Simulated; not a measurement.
Values are calculated unless marked as measured or tabulated.
Co12+, configuration [Ne] 3s2 3p3.

Level of theory: Dirac Kohn-Sham, BLYP, spin-unpolarised, spherical densities, finite nucleus; open shells are shared between the two j in proportion to 2j + 1; Fermi nuclear charge, rms radius 3.7875 fm (a radial shooting solver on a logarithmic mesh with Libxc functionals).

Energy parts (eV):
total: -36230.332
kinetic: 36812.388
electron-nucleus: -81342.734
Hartree: 9633.090
exchange-correlation: -1333.076

Orbitals (lengths in bohr, moments of r in powers of bohr; r(max) is where P^2 peaks):
| orbital | occ. | eigenvalue (eV) | r(max) | <1/r> | small-component weight |
|---|---|---|---|---|---|
| 1s1/2 | 2 | -7950.299 | 0.03678 | 27.03 | 9.45e-03 |
| 2s1/2 | 2 | -1248.397 | 0.2126 | 5.875 | 1.78e-03 |
| 2p1/2 | 2 | -1131.370 | 0.1697 | 5.820 | 1.76e-03 |
| 2p3/2 | 4 | -1116.349 | 0.1722 | 5.709 | 1.73e-03 |
| 3s1/2 | 2 | -395.0097 | 0.6220 | 2.136 | 5.28e-04 |
| 3p1/2 | 1 | -358.3260 | 0.6100 | 2.065 | 5.01e-04 |
| 3p3/2 | 2 | -355.5024 | 0.6153 | 2.041 | 4.96e-04 |

The highest occupied level is 3p3/2 at -355.50 eV. The electron density at the nucleus is 1.732e+04 e/bohr^3.

Cost: the calculation behind this needed 0.05 s on one thread (processor not recorded).
